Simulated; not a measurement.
Reaction (ligand exchange at a Zn–N bond): `[CH3][Zn][N](C)C` + `[SiH3]N[SiH3]` → `[CH3][Zn][N]([SiH3])[SiH3]` + dimethylamine

Computed with an electronic-structure code on PBE0-D4/def2-TZVP structures; ΔE is electronic, products minus reactants. CCSD(T)/CBS is the MP2 limit (def2-TZVPP, def2-QZVPP) plus CCSD(T) − MP2 in def2-TZVPP, frozen cores. This one scheme is used for every species. Functionals use def2-TZVPP. Scalar relativity is left out up to krypton. One conformer a species, not always the lowest.

CCSD(T)/CBS gives -44.5 kJ/mol.

(1) Another level gave -39.2 kJ/mol. Which?
A. B2PLYP/def2-TZVPP
B. BLYP/def2-TZVPP
C. r2SCAN0/def2-TZVPP
D. HF/def2-TZVPP

Largest T1 diagnostic among the species: 0.014.

Answers

(1) A. B2PLYP -39.2, r2SCAN0 -43.9, HF/def2-TZVPP -48.9, BLYP -31.9 kJ/mol.

In def2-TZVPP, CCSD(T) changes the Hartree–Fock value by +4.6 kJ/mol (the triples alone add −0.0 kJ/mol) and MP2 changes it by +5.9 kJ/mol. From BLYP to BHLYP (50 % exact exchange), in def2-TZVPP and without D4, ΔE moves by −9.1 kJ/mol. At CCSD(T), def2-SVP lies −7.1 kJ/mol from the extrapolated value and def2-TZVPP +0.1 kJ/mol.

CCSD(T)/CBS has its own doubt, a few kJ/mol, so smaller differences from it don't rank the levels.

Wall times of runs on species here (10 to 14 atoms): CCSD(T)/def2-SVP single point (2 runs), 1.4 to 3.7 s each on 2 threads; PBE0-D4/def2-TZVP vibrational analysis (4 runs), 67 s to 2.8 min each on 2 threads, plus one NVIDIA H100 GPU for 2 of the runs. The processor was AMD EPYC 7R13 (where recorded). Some hosts and some GPUs were shared with other jobs. The program was a development build.
